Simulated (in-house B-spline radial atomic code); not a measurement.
Ionisation energies with and without relativity, with size and susceptibility from the Dirac run. Dirac energy differences include first-order Breit, QED and recoil terms. NIST's values go from ground level to ground level; the uncertainty of those that are theory runs from under 0.1 % in few-electron ions to several per cent in heavy many-electron ones. Computed with a radial B-spline atomic code at the basis-set limit: non-relativistic Hartree-Fock and Dirac-Hartree-Fock, averages of the configuration (point nuclei without relativity, finite nuclei with it).

For ions that NIST doesn't list, the configuration is carried over from the isoelectronic series.

| ion | configuration | configuration after | ionisation non-relativistic (eV) | ionisation Dirac Breit and QED (eV) | tabulated value (eV) | tabulated kind | radius at density 0.001 (bohr) | diamagnetic susceptibility (10⁻⁶ cm³/mol) |
| --- | --- | --- | --- | --- | --- | --- | --- | --- |
| F2+ | [He] 2s2 2p3 | [He] 2s2 2p2 | 59.30 | 59.29 | 62.70798 | semi-empirical | 2.442 | -4.001 |
| Fm2+ | [Rn] 5f12 | [Rn] 5f11 | 32.21 | 23.38 | 23.2 | semi-empirical | 3.479 | -41.255 |
| Lr2+ | [Rn] 5f14 7s1 | [Rn] 5f14 | 17.36 | 20.58 | 21.8 | tabulated theory | 4.098 | -45.374 |
| Cn2+ | [Rn] 5f14 6d9 7s1 | [Rn] 5f14 6d7 7s2 | - | - | - | - | 3.771 | -48.589 |

Cost: 15 timed runs behind this needed 0.03 to 2.3 s of wall time each (median 0.81 s), on one thread (processor not recorded).
